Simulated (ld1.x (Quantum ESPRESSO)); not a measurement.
Which change was made? (Cm, ultrasoft)

| Item | Value |
| --- | --- |
| Element | curium |
| Generator | ld1.x (Quantum ESPRESSO) 7.5 |
| Type | ultrasoft |
| Functional | PBE |
| Relativity | scalar-relativistic |
| Frozen core | [Xe] 4f14 5d10 |
| Valence charge | 18 |
| Reference configuration | 5f7 6s2 6p6 6d1 7s0 7p0 (charge +2) |
| Partial waves | 6s (bound): rcut 2.00, rcutus 2.25 bohr; 7s (bound, empty): rcut 2.00, rcutus 2.25 bohr; 6p (bound): rcut 2.75, rcutus 3.30 bohr; 7p (bound, empty): rcut 2.75, rcutus 3.30 bohr; 6d (bound): rcut 2.00, rcutus 2.75 bohr; 6d channel at 0.3 Ry: rcut 2.00, rcutus 2.75 bohr; 5f (bound): rcut 0.75, rcutus 0.95 bohr; 5f channel at 3.25 Ry: rcut 0.75, rcutus 0.95 bohr |
| Local potential | all-electron potential smoothed inside 1.40 bohr (lloc = -2) |
| Core correction | none |
| Augmentation charge | PSQ, inside the norm-conserving radii |

Cutoffs, loose and tight: the cutoffs (Ry, on a coarse ladder) from which the occupation-weighted sum of valence levels, in a spherical-Bessel basis at the reference potential, stays within 10 and 1 mRy of its value at 400 Ry. They do not see the model core or the augmentation charge, which bear on the density cutoff. Test errors are all-electron minus pseudo excitation energies from the reference, over the configurations 5f7 6s2 6p6 6d1 7s2 7p0; 5f7 6s2 6p6 6d1 7s1 7p0; 5f7 6s2 6p6 6d0 7s0 7p0; 5f8 6s2 6p6 6d0 7s2 7p0; 5f7 6s2 6p6 6d2 7s0 7p0; 5f7 6s2 6p5 6d1 7s2 7p0; 5f7 6s1 6p6 6d1 7s2 7p0; variants that change the core or the reference have their own tests.

The base gives: outcome: generated, overlap not positive; bound ghosts: not determined (overlap not positive); largest test error (meV): -144.

Task: After one change the result is: outcome: generated, overlap not positive; bound ghosts: not determined (overlap not positive); largest test error (meV): -333. Which change was it?
A. waves 6p (bound): rcut 2.50, rcutus 2.64 bohr; 7p (bound): rcut 2.50, rcutus 2.64 bohr
B. all radii scaled by about 1.41 (s 3.18, p 4.66, d 3.88, f 1.34 bohr, rcut 2.82/3.88/2.82/1.06); local potential all-electron potential smoothed inside 1.98 bohr (lloc = -2)
C. local potential all-electron potential smoothed inside 1.50 bohr (lloc = -1)

Result: A. The others give: all radii scaled by about 1.41 (s 3.18, p 4.66, d 3.88, f 1.34 bohr, rcut 2.82/3.88/2.82/1.06); local potential all-electron potential smoothed inside 1.98 bohr (lloc = -2) → outcome: failed: chargeps: negative rho | local potential all-electron potential smoothed inside 1.50 bohr (lloc = -1) → outcome: generated; cutoff, loose: 160 Ry; cutoff, tight: 260 Ry; bound ghosts: s; largest test error (meV): -144. A file whose overlap is not positive is unfit for use, and its test errors describe a broken file.

Cost: 4 timed runs behind this (1 unconverged or failed) lasted 0.25 to 3.5 s of wall time each, on one thread (processor not recorded).
